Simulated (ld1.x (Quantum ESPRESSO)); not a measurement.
## selenium: RRKJ pseudisation with PBEsol, scalar-relativistic reference atom.

```json
{"Element": "selenium (Se)", "Generator": "ld1.x (Quantum ESPRESSO) 7.5", "Type": "norm-conserving RRKJ (Kleinman–Bylander form)", "Functional": "PBEsol", "Relativity": "scalar-relativistic", "Frozen core": "[Ar] 3d10", "Valence charge": "6", "Reference configuration": "4s2 4p3 (charge +1)", "Partial waves": "4s (bound): rc 1.10 bohr; 4d channel at 0.45 Ry: rc 1.45 bohr; 4p (bound): rc 1.90 bohr", "Local potential": "the p channel", "Core correction": "a·sin(br)/r model core, default radius (core density twice the valence density)", "rho0": "0.001"}
```

Problem. Does this generation succeed?

Solution. No. ld1.x (Quantum ESPRESSO) 7.5 stopped with "compute_chi: n is too large": the Bessel-function wave could not be built (negative determinant in compute_phi), and the routine for χ then failed on it.

The calculation behind this lasted 0.1 s of wall time on one thread (processor not recorded).
